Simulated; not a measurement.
Reactions of CH₃FMgS, SMILES `C[S][Mg][F]`.

Gas-phase electronic energies from the program, PBE0-D4/def2-TZVP geometries. CBS: MP2 limit from def2 TZ/QZ plus the TZ coupled-cluster correction, frozen cores. This one scheme is used for every species. Functionals use def2-TZVPP. B3LYP here is the variant with VWN-RPA as its local correlation; programs differ in this. Elements past krypton have def2 core potentials. For Br, Ge, Mg, W outer-core shells are correlated without core-valence functions, which leaves a few kJ/mol of doubt a bond. Scalar relativity is left out up to krypton. One conformer a species, not always the lowest.

| reaction | ωB97X-V (eV) | B3LYP-D4 (eV) | PBE-D4 (eV) | ωB97M-V (eV) |
| --- | --- | --- | --- | --- |
| `C[S][Mg][F]` + `ClB1CS1` → `C[S][Mg][Cl]` + `FB1CS1` | -0.62 | -0.60 | -0.52 | -0.63 |
| `C[S][Mg][F]` + `CO[SiH2]O[SiH3]` → `[F][Mg][O][SiH3]` + `CO[SiH2]SC` | 0.20 | 0.22 | 0.14 | 0.21 |
| `C[S][Mg][F]` + H₂O → `C[S][Mg][OH]` + H–F | 0.64 | 0.65 | 0.66 | 0.63 |
| `C[S][Mg][F]` + NH₃ → `[NH2][Mg][F]` + CH₃SH | 0.57 | 0.58 | 0.63 | 0.57 |
| `C[S][Mg][F]` + `C[SiH2][GeH3]` → `[CH3][Mg][F]` + `CS[SiH2][GeH3]` | 0.65 | 0.61 | 0.56 | 0.62 |
| `C[S][Mg][F]` + `N=C(O)F` → `C/N=C(/O)F` + `[F][Mg][SH]` | -0.05 | -0.04 | -0.02 | -0.03 |
| `C[S][Mg][F]` + `CCC` → `C[CH](C)[Mg][F]` + CH₃SH | 1.61 | 1.58 | 1.51 | 1.57 |
| `C[S][Mg][F]` + `C[Si]Br` → `[F][Mg][Br]` + `C[Si]SC` | -0.84 | -0.82 | -0.82 | -0.81 |
| `C[S][Mg][F]` + `[NH2][W](=[O])([OH])=[S]` → `C[O][W]([NH2])(=[O])=[S]` + `[F][Mg][SH]` | 0.07 | 0.06 | 0.12 | 0.10 |
| `C[S][Mg][F]` + `CNC` → `C[N](C)[Mg][F]` + CH₃SH | 0.74 | 0.73 | 0.74 | 0.74 |

**Question.** Give the CCSD(T)/CBS values in the same order. (Best estimate.)

**Answer.** Computed: -0.58, 0.16, 0.60, 0.59, 0.61, -0.03, 1.58, -0.83, 0.11, 0.71 eV.

Largest T1 diagnostic: 0.022, for `[NH2][W](=[O])([OH])=[S]`.

Wall-clock times of runs on species here (2 to 13 atoms): PBE-D4/def2-TZVPP single point (28 runs), 0.2 to 10 s each on 2 to 4 threads, plus one NVIDIA H100 GPU for 2 of the runs; PBE0-D4/def2-TZVP vibrational analysis (27 runs), 0.8 s to 3.3 min each on 2 to 4 threads, plus one NVIDIA H100 GPU for 2 of the runs. They ran on various AMD EPYC, Arm Neoverse and Intel Xeon processors (where recorded). Some hosts and some GPUs were shared, so the times are rough. The program was a development build.
